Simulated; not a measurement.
Isolated molecules relaxed with PBE0-D4/def2-TZVP; ΔE leaves out vibrations. CCSD(T)/CBS is the MP2 limit (def2-TZVPP, def2-QZVPP) plus CCSD(T) − MP2 in def2-TZVPP, frozen cores. This one scheme is used for every species. DFT in def2-TZVPP. Each species was taken in one conformer, which may not be the lowest.

Reaction (hydrogenolysis of the Si–N bond): `CC(C)(C)N[Si](F)(F)F` + H₂ → `F[SiH](F)F` + `CC(C)(C)N`

```tsv
species	r2SCANh-D4 energy (Eh)
`CC(C)(C)N[Si](F)(F)F`	-802.41810
H₂	-1.17099
`F[SiH](F)F`	-589.81481
`CC(C)(C)N`	-213.75067
```

(1) Work out ΔE.

Largest T1 diagnostic among the species: 0.012.

Results:

(1) ΔE = (-589.81481) + (-213.75067) − (-802.41810) − (-1.17099) = 0.02361 Eh = +0.64 eV. CCSD(T)/CBS gives +0.58 eV.

Leaving LDA and LC-ωPBE aside and taking each functional with its dispersion term where it has one, the values, not all of them listed here, spread over 0.15 eV, from B2PLYP to r2SCANh-D4. LDA lies +0.20 eV from PBE without D4. The D4 term adds +0.21 eV with B3LYP and +0.12 eV with PBE0; it sums over pairs of atoms, weighted by their polarisabilities, and B3LYP, whose exchange is more repulsive, gets the larger term.

B3LYP here is the variant with VWN-RPA as its local correlation; programs differ in this.

Wall times of runs on species here (2 to 19 atoms): CCSD(T)/def2-QZVPP single point, 0.15 s on 2 threads; CCSD(T)/def2-TZVPP single point (4 runs), 0.1 s to 10 min each on 2 to 5 threads, plus one NVIDIA H100 GPU for one of the runs. The processor was AMD EPYC 7R13 (where recorded). Some hosts and some GPUs were shared with other jobs. The program was a development build.
